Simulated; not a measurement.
Relaxations of different proposals for one formula. [trisilylamine]+. Multiplicity 2 throughout.

Start A:

```xyz
13

Si     0.2924     1.6531     0.4615
N      0.0293     0.0389    -0.1459
Si    -1.6004    -0.5056    -0.4491
Si     1.3177    -1.1333    -0.0453
H     -0.6696     2.5321    -0.1994
H      0.1017     1.7016     1.9146
H      1.6630     2.0303     0.1235
H     -2.1828     0.3893    -1.4466
H     -1.5179    -1.8726    -0.9583
H     -2.3984    -0.4746     0.7807
H      2.4973    -0.6774    -0.7875
H      1.6489    -1.2999     1.3680
H      0.8189    -2.3824    -0.6159
```
Charge +1, spin multiplicity 2.

The numbers are results of PBE0/def2-TZVP, unrestricted as run, not measurements.

```
                                                            start                                                                                                    first stationary point                                                        final structure  point group; torsions Si1-N2-Si3-H8, Si1-N2-Si4-H11 (°)  ΔE (kcal/mol)
-  --------------------------------------------------------------  ------------------------------------------------------------------------------------------------------------------------  ---------------------------------------------------------------------  -------------------------------------------------------  -------------
A  torsions set: Si1-N2-Si3-H8 = 60 deg, Si1-N2-Si4-H11 = -60 deg  first-order saddle (Cs; mode on H; against the end: another conformation, H–Si–N–Si torsions 27/28/31/32° against 0/59°)                                                             same bonds                                            C3h; 121, -59            0.0
B   torsions set: Si1-N2-Si3-H8 = 60 deg, Si1-N2-Si4-H11 = 90 deg                                                                                                                   minimum                                                             same bonds                                             C3h; 59, 121            0.0
C             reference geometry (rough parent molecule geometry)           saddle of order 3 (C3v; mode on H; against the end: another conformation, H–Si–N–Si torsions 32° against 0/59°)                                                             same bonds                                             C3h; 59, 121            0.0
D                           flat 2D drawing taken as the geometry                                                                                                         very flat minimum  complex of H7NSi3 + H2 (closest contact H···H 2.7 Å, total charge +1)                                                       C1           23.4
E   torsions set: Si1-N2-Si3-H8 = 0 deg, Si1-N2-Si4-H11 = 180 deg                                                                                                                   minimum                                                             same bonds                                             C3h; 0, -180            0.0
```

A symmetric start tends to keep its symmetry and may stop on a saddle point; such points were followed down their imaginary modes. ΔE is the electronic energy of the final structure above the lowest one found. Bonds are judged by distance (1.2 times the sum of covalent radii, 1.32 for bridging hydrogen, 1.5 where pieces are held stiffly; atoms across a flat four-ring of two O, N, S or halogen bridges, and doubly bridged s-block atoms, are not joined). These are local relaxations, not a global search.
D: The run left the plane of its flat start without a push: numerical noise or an electronic solution of lower symmetry broke it.
D: Which piece holds the charge and spin is not read from the run.
D: Distances between the pieces and their soft modes are only loosely converged.
